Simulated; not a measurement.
The numbers below are computed, except where a source is named.
Q: Ac LXXVI, configuration [Ne] 3s2 3p2. Code: a radial shooting solver on a logarithmic mesh with Libxc functionals. Model: non-relativistic Kohn-Sham, PBE, spin-polarised, spherical densities, point nucleus; open shells are filled with parallel spins first (spin-orbit coupling, left out, can overturn this in heavy ions); relativity is left out, which matters for an element this heavy. Some entries of the table are withheld. Estimate them.

orbital  occ.  eigenvalue (Ry)  <1/r> (bohr^-1)
1s up       1        -7388.400            88.47
1s down     1        -7387.745            88.47
2s up       1        -1658.973            21.23
2s down     1        -1658.448            21.23
2p up       3        -1625.567            21.21
2p down     3        -1624.854            21.21
3s up       1        -696.5959            9.060
3s down     1        -694.2792            9.049
3p up       2        -683.9424            9.014
3p down     0        -681.5851            9.010
3d up       0              (1)            8.901
3d down     0              (2)            8.912
4s up       0        -380.3846              (3)
4s down     0        -379.5545              (4)

A: 
(1) 3d up eigenvalue (Ry): -664.7966
(2) 3d down eigenvalue (Ry): -662.9284
(3) 4s up <1/r> (bohr^-1): 4.983
(4) 4s down <1/r> (bohr^-1): 4.979

The run behind this took 0.08 s of wall time on one thread (processor not recorded).
